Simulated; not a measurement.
A made-up structure of C2H4BN, singlet:

```
8
angstrom
B -0.0481 0.0805 -0.0293
N -0.7160 1.2005 -0.4355
C 1.0868 -0.6133 0.5160
C 0.0751 -1.3348 0.1907
H -1.6598 1.0913 -0.8066
H -0.2440 2.1008 -0.3513
H 2.0738 -0.4188 0.8944
H -0.4855 -2.2440 0.0716
```

It is relaxed with PBE-D4/def2-SVP and then PBE0-D4/def2-TZVP. Atoms count as bonded within 1.22 times the sum of their covalent radii (H–H: 0.88 Å). The end point is not checked to be a true minimum.

Task: Does its bonding change? (A judgement: the text doesn't fix the answer.)

Result: The calculation gives: No: no bond forms or breaks.

Where it ends: The first stage lowers the energy by 0.73 eV in 7 steps. It ends as C₂H₄BN ([NH2][B]1[CH][CH]1):
B1  (-0.080, 0.133, -0.048)
N2  (-0.760, 1.275, -0.462)
C3  (1.095, -0.572, 0.514)
C4  (0.038, -1.326, 0.174)
H5  (-1.691, 1.248, -0.838)
H6  (-0.363, 2.195, -0.411)
H7  (2.081, -0.718, 0.933)
H8  (-0.238, -2.372, 0.188)
(Å)

Labels in which every atom is bracketed show which atoms are joined, not bond orders.

For scale, one of the runs: PBE0-D4/def2-TZVP relaxation, 148 basis functions, launched by `dft run in.yaml --threads 2 --pin off --events-out ev --progress --plain --max-ram 4352MiB`. Hardware: 2 CPU threads of an Arm Neoverse N1, shared host. Wall time about 23 s.
